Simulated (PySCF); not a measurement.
# A small calculation by hand: chemical shift, span and skew from a shielding tensor

Al(H)3(MeCN) (C2H6AlN), SMILES C(#N)C.[AlH3] (of its parts, which are bonded in the computed structure), neutral, multiplicity 1. Atoms are numbered in the order given.

```xyz
10

Al     0.0000     0.0000     1.9850
H      0.9776     1.2458     2.2395
H     -1.5677     0.2237     2.2395
H      0.5901    -1.4696     2.2395
C      0.0000     0.0000    -2.6482
C      0.0000     0.0000    -1.2027
N      0.0000     0.0000    -0.0513
H      0.6648     0.7930    -3.0197
H     -1.0192     0.1792    -3.0197
H      0.3544    -0.9723    -3.0197
```

Geometry: PBE0-D3(BJ)/def2-SVP.

GIAO shieldings from PBE0/pcSseg-1 (PySCF), non-relativistic, no solvent. The symmetric part of the tensor of C5 has the principal values 174.6, 174.6, 199.4 ppm. The same nucleus in TMS has σ = 186.3 ppm at this level (PySCF, at its B3LYP-D3(BJ)/def2-TZVP geometry).

**Question.** Work out the isotropic shielding, the ¹³C shift against TMS, the span and the skew.

**Answer.** 
σ(iso) = (σ11 + σ22 + σ33)/3 = 182.9 ppm. δ = σ(ref) − σ(iso) = 186.3 − (182.9) = 3.4 ppm.
Span Ω = σ33 − σ11 = 24.8 ppm. Skew κ = 3(σ(iso) − σ22)/Ω = 1.00, an axial tensor. Tumbling in solution averages the tensor to δ; in a static solid the shielding alone would spread this spin-1/2 line over Ω.
